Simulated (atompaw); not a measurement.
Cs PAW (atompaw): all-electron and pseudo phase curves

caesium (Cs), PAW, made with atompaw 4.2.0.5 (LDA (PW92), scalar-relativistic). Core [Kr] 4d10, reference 5s2 5p6 5d0 6s1 6p0. Waves: 5s (bound): rc 2.70 bohr; 6s (bound): rc 2.80 bohr; 5p (bound): rc 3.00 bohr; 6p (bound, empty): rc 3.00 bohr; 5d (bound, empty): rc 3.00 bohr; 5d channel at 0.9 Ry: rc 3.00 bohr. Local part: ultrasoft scheme with l = 3 at 0 Ry, radius 2.15 bohr. Core correction: smooth core density matched at 2.90 bohr. Augmentation charge: gaussian compensation charge, radius 2.95 bohr; PAW radius 3.00 bohr; waves and projectors: custom rrkj gramschmidtortho.

The phase is arctan(r·u′/u) with u = r·R(r), unwrapped; energies in Ry, scanned from -4 to 5 Ry. A pole is an energy at which the radial function vanishes at the test radius. The pseudo phase is shifted by a multiple of π to meet the all-electron one at the reference energy, and phase errors are pseudo minus all-electron; the curves can meet again beyond the range given. Levels narrower than the energy grid can be missing from the lists of poles.

For each channel, where are the poles, and over which energies does the pseudopotential scatter like the atom?

| channel | radius (bohr) | reference energy (Ry) | poles, all-electron | poles, pseudo | unbroken range about the reference energy with phases within 0.05 rad | phase error 1 Ry above the reference energy (rad) |
| --- | --- | --- | --- | --- | --- | --- |
| s | 3.00 | -0.16 | -1.78, 3.80 | -1.78, 3.86 | the whole range | +0.003 |
| p | 3.00 | -0.06 | -0.56 | -0.56, 0.70 | below 0.6 | -3.051 |
| d | 3.00 | -0.04 | 1.35 | 1.34 | below 3.0 | -0.000 |

Note: ghost state, extra bound levels that the all-electron valence spectrum of the same l lacks: s at -167.2 eV. A true bound ghost makes a file unfit for plane-wave use.

Phases in the d channel:

| E (Ry) | all-electron | pseudo |
| --- | --- | --- |
| -4.00 | 1.399 | 1.399 |
| -3.76 | 1.394 | 1.393 |
| -3.52 | 1.387 | 1.387 |
| -3.28 | 1.380 | 1.379 |
| -3.04 | 1.372 | 1.371 |
| -2.80 | 1.363 | 1.362 |
| -2.56 | 1.352 | 1.351 |
| -2.32 | 1.339 | 1.339 |
| -2.08 | 1.324 | 1.324 |
| -1.84 | 1.306 | 1.306 |
| -1.60 | 1.283 | 1.283 |
| -1.36 | 1.254 | 1.254 |
| -1.12 | 1.214 | 1.214 |
| -0.88 | 1.156 | 1.156 |
| -0.64 | 1.064 | 1.064 |
| -0.40 | 0.898 | 0.898 |
| -0.16 | 0.536 | 0.535 |
| 0.08 | -0.240 | -0.240 |
| 0.32 | -0.943 | -0.943 |
| 0.56 | -1.256 | -1.256 |
| 0.80 | -1.407 | -1.407 |
| 1.04 | -1.496 | -1.496 |
| 1.28 | -1.557 | -1.557 |
| 1.52 | -1.604 | -1.604 |
| 1.76 | -1.645 | -1.645 |
| 2.00 | -1.683 | -1.685 |
| 2.24 | -1.722 | -1.726 |
| 2.48 | -1.766 | -1.774 |
| 2.72 | -1.821 | -1.838 |
| 2.96 | -1.894 | -1.935 |
| 3.20 | -2.006 | -2.113 |
| 3.44 | -2.202 | -2.541 |
| 3.68 | -2.599 | -3.499 |
| 3.92 | -3.314 | -4.159 |
| 4.16 | -3.920 | -4.412 |
| 4.40 | -4.219 | -4.535 |
| 4.64 | -4.372 | -4.612 |
| 4.88 | -4.462 | -4.668 |

The atompaw run behind this took 8.7 s on one thread (processor not recorded).
